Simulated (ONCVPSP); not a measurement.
# PBEsol ONCV dataset for ytterbium, scalar-relativistic all-electron reference.

* Element: Yb (Z = 70)
* Generator: ONCVPSP 4.0.1
* Type: optimised norm-conserving Vanderbilt (ONCV)
* Functional: PBEsol
* Relativity: scalar-relativistic
* Frozen core: [Kr] 4d10
* Valence charge: 24
* Reference configuration: 4f14 5s2 5p6 6s2
* Partial waves: 5s+6s: rc 2.15 bohr, ncon 4, nbas 8, qcut 5.2 1/bohr, 3 projectors, debl 0.6 Ha; 5p: rc 1.45 bohr, ncon 5, nbas 9, qcut 5.9 1/bohr, 2 projectors, debl 0.6 Ha; d scattering state at 0.22 Ha: rc 2.30 bohr, ncon 3, nbas 7, qcut 3.8 1/bohr, 2 projectors, debl 2.8 Ha; 4f: rc 1.30 bohr, ncon 4, nbas 8, qcut 13.4 1/bohr, 1 projector
* Local potential: polynomial inside 1.20 bohr (lpopt 4, dvloc0 4 Ha)
* Core correction: Teter function, fcfact 2.25, rcfact 1

All-electron outer shells of the reference configuration (PBEsol, scalar-relativistic, ld1.x):

```json
{"shell": "5s", "level (eV)": "-54.97", "outermost node (bohr)": "0.58", "outermost maximum (bohr)": "1.07"}
{"shell": "5p", "level (eV)": "-27.46", "outermost node (bohr)": "0.62", "outermost maximum (bohr)": "1.24"}
{"shell": "6s", "level (eV)": "-3.94", "outermost node (bohr)": "1.46", "outermost maximum (bohr)": "3.28"}
{"shell": "4f", "level (eV)": "-3.06", "outermost node (bohr)": "–", "outermost maximum (bohr)": "0.49"}
```

Is a potential produced?

No. ONCVPSP 4.0.1 stopped with "sratom123: lschfb convergence ERROR n,l,iter= 4 3 2": the all-electron bound-state solver failed for one shell.

Time and hardware: the ONCVPSP run behind this lasted 0.03 s of wall time on one thread (processor not recorded).
